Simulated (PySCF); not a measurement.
## J couplings in SMILES O=[N+]([O-])c1ccccc1I, C6H4INO2

Geometry:
```tsv
atom	x (Å)	y (Å)	z (Å)
O1	3.105	0.787	0.782
N2	2.344	0.077	0.169
O3	2.658	-0.891	-0.489
C4	0.908	0.382	0.247
C5	0.052	-0.717	0.199
C6	-1.320	-0.538	0.303
C7	-1.833	0.752	0.429
C8	-0.979	1.851	0.451
C9	0.408	1.684	0.370
I10	1.569	3.431	0.354
H11	0.496	-1.706	0.078
H12	-1.986	-1.402	0.280
H13	-2.911	0.912	0.506
H14	-1.389	2.859	0.530
```

Level of theory for the indirect couplings: PBE0/pcJ-1 (dyall-v2z on I), no solvent, Gaussian nuclear model, structure from PBE0-D3(BJ)/def2-SVP (PySCF integrals, density fitting). A triplet lies low, so the couplings hang strongly on the functional.

Non-relativistic values:
| coupling | atoms | J (Hz) |
| --- | --- | --- |
| 1J(127I,13C) | I10 – C9 | -198.4 |
| 2J(127I,13C) | I10 – C4 | -5.0 |
| 2J(127I,13C) | I10 – C8 | 8.4 |
| 3J(127I,15N) | I10 – N2 | 3.4 |
| 3J(127I,13C) | I10 – C5 | -6.2 |
| 3J(127I,1H) | I10 – H14 | 3.8 |
| 4J(127I,17O) | I10 – O1/O3 | -10.7 |
| 4J(127I,13C) | I10 – C6 | 2.0 |
| 4J(127I,1H) | I10 – H11 | 1.1 |
| 5J(127I,1H) | I10 – H12 | 0.9 |

Q: What do two-component X2C with spin–orbit coupling give?

A: 
```json
{"coupling": "1J(127I,13C)", "atoms": "I10 – C9", "with spin–orbit (Hz)": "-236.2"}
{"coupling": "2J(127I,13C)", "atoms": "I10 – C4", "with spin–orbit (Hz)": "-8.9"}
{"coupling": "2J(127I,13C)", "atoms": "I10 – C8", "with spin–orbit (Hz)": "2.8"}
{"coupling": "3J(127I,15N)", "atoms": "I10 – N2", "with spin–orbit (Hz)": "3.4"}
{"coupling": "3J(127I,13C)", "atoms": "I10 – C5", "with spin–orbit (Hz)": "-7.6"}
{"coupling": "3J(127I,1H)", "atoms": "I10 – H14", "with spin–orbit (Hz)": "3.8"}
{"coupling": "4J(127I,17O)", "atoms": "I10 – O1/O3", "with spin–orbit (Hz)": "-11.9"}
{"coupling": "4J(127I,13C)", "atoms": "I10 – C6", "with spin–orbit (Hz)": "2.5"}
{"coupling": "4J(127I,1H)", "atoms": "I10 – H11", "with spin–orbit (Hz)": "0.8"}
{"coupling": "5J(127I,1H)", "atoms": "I10 – H12", "with spin–orbit (Hz)": "1.4"}
```

The largest listed coupling, 1J(127I,13C), ends at 1.19 times its non-relativistic value. Equivalent partners are averaged, as under fast rotation. In the static structure 4J(127I,17O) spreads over -23.2, -0.6 Hz. Couplings to strongly quadrupolar nuclei (127I) are seldom resolved in solution.

Of two timed runs behind this (PBE0/pcJ-1 I:dyall-v2z indirect spin-spin coupling; inputs of 14 atoms), the shorter took 8.8 min of wall time and the longer 9.6 min, on one thread of Arm Neoverse V2. The hosts were shared with other jobs, which can slow a run.
